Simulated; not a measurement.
Question: Pa VI, configuration [Rn]. Method: scalar-relativistic Kohn-Sham, LDA (Slater exchange, Perdew-Wang correlation), spin-unpolarised, spherical densities, finite nucleus; Fermi nuclear charge, rms radius 5.6995 fm; computed with a radial shooting solver on a logarithmic mesh with Libxc functionals. Some entries of the table are withheld. Estimate them.

| orbital | occ. | eigenvalue (hartree) | r(max) (bohr) |
|---|---|---|---|
| 1s | 2 | -4147.537 | 0.008298 |
| 2s | 2 | -774.0700 | 0.04917 |
| 2p | 6 | -646.5514 | 0.04185 |
| 3s | 2 | (1) | 0.1391 |
| 3p | 6 | -160.7258 | 0.1415 |
| 3d | 10 | -129.2216 | 0.1155 |
| 4s | 2 | -51.13571 | 0.3098 |
| 4p | 6 | (2) | 0.3305 |
| 4d | 10 | -27.60389 | 0.3338 |
| 4f | 14 | -14.90564 | (3) |
| 5s | 2 | -12.86440 | 0.6456 |
| 5p | 6 | -9.27244 | 0.7168 |
| 5d | 10 | -5.43248 | 0.8125 |
| 6s | 2 | -3.53399 | 1.356 |
| 6p | 6 | (4) | 1.585 |

Answer: 
(1) 3s eigenvalue (hartree): -196.2446
(2) 4p eigenvalue (hartree): -39.51656
(3) 4f r(max) (bohr): 0.2903
(4) 6p eigenvalue (hartree): -2.58131

Run time: the run behind this took 0.13 s (wall time) on one thread (processor not recorded).
